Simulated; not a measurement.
Reactions of `CC(C)[Si]N`.

Calculated with an electronic-structure code (gas phase, PBE0-D4/def2-TZVP geometries, no zero-point term in ΔE). CCSD(T)/CBS adds triple-zeta CCSD(T) − MP2 to the extrapolated MP2 energy (def2 sets, frozen cores). This one scheme is used for every species. Functionals use def2-TZVPP. def2 core potentials past Kr. For I, Se, Ti outer-core shells are correlated without core-valence functions, which leaves a few kJ/mol of doubt a bond. Scalar relativity is left out up to krypton. One conformer a species, not always the lowest.

```
                                                                        reaction  r2SCAN-D4 (kJ/mol)  CCSD(T)/CBS(def2) (kJ/mol)
                                                  `CC(C)[Si]N` → `CC([SiH3])C=N`                  59                          67
                                         `CC(C)[Si]N` + HI → `CC(C)I` + `N[SiH]`                  20                          13
                                                    `CC(C)[Si]N` → `C=CCN[SiH3]`                  42                          44
                                         `CC(C)[Si]N` + H₂O → `CC(C)[Si]O` + NH₃                 -20                         -18
                                                  `CC(C)[Si]N` → `C=C([SiH3])NC`                  89                         105
                                                `CC(C)[Si]N` → `N[SiH]` + `C=CC`                 129                         123
                                        `CC(C)[Si]N` + CH₃OH → `CO[Si]N` + `CCC`                -158                        -153
                                        `CC(C)[Si]N` + CH₃SH → `CS[Si]N` + `CCC`                -129                        -120
                                             `CC(C)[Si]N` + H₂ → `CC[Si]N` + CH₄                 -76                         -73
`CC(C)[Si]N` + `[OH][Ti]([F])([F])[SeH]` → `C[Se][Ti]([OH])([F])[F]` + `CC[Si]N`                  -2                          -2
```

Largest T1 diagnostic: 0.023, for `[OH][Ti]([F])([F])[SeH]`.

Wall-clock times of runs on species here (2 to 14 atoms): PBE0-D4/def2-TZVPP single point (21 runs), 0.05 to 6 s each on 2 to 4 threads, plus one NVIDIA H100 GPU for one of the runs; PBE0-D4/def2-TZVP vibrational analysis (17 runs), 0.15 s to 4.2 min each on 2 to 4 threads. They ran on various AMD EPYC, Arm Neoverse and Intel Xeon processors (where recorded). Some hosts and some GPUs were shared, so the times are rough. The program was a development build.
